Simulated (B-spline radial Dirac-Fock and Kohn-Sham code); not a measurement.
# Satellites and hypersatellites of the K lines of Fm²⁷⁺

System: fermium as Fm²⁷⁺ in the configuration 1s2 2s2 2p6 3s2 3p6 3d10 4s2 4p6 4d10 4f14 5s2 5p6 5d5.

Model: Dirac-Fock (average of configuration) total-energy differences with a finite nucleus, the Breit interaction including its frequency dependence, and self-energy and vacuum-polarisation corrections. Program: a radial atomic solver. Each two-hole energy is an average over J within one jj subconfiguration, not an observable level; in light atoms, where LS coupling holds, the j-resolved values are not observed lines, and for a K spectator the Kα1 hypersatellite is nearly forbidden. No correlation.

Lines without a spectator: Kα2 (K-L2) 115278.1 eV, Kα1 (K-L3) 121052.9 eV, Kβ3 (K-M2) 135140.3 eV, Kβ1 (K-M3) 136512.6 eV. Shifts in eV with one spectator hole (a dash: not computed, or left out as unreliable):

```
spectator hole      Kα2      Kα1      Kβ3      Kβ1
        K (1s)  +1639.4  +1892.7  +2165.0  +2226.8
    L2 (2p1/2)   +244.4   +370.0        –   +608.3
    L3 (2p3/2)   +116.8   +153.1   +338.4        –
    M2 (3p1/2)        –    +66.1   +106.1   +128.4
    M3 (3p3/2)   +20.94        –    +66.6    +72.2
    M4 (3d3/2)    +5.42    +4.17        –        –
    M5 (3d5/2)    -1.14    +5.55        –        –
```
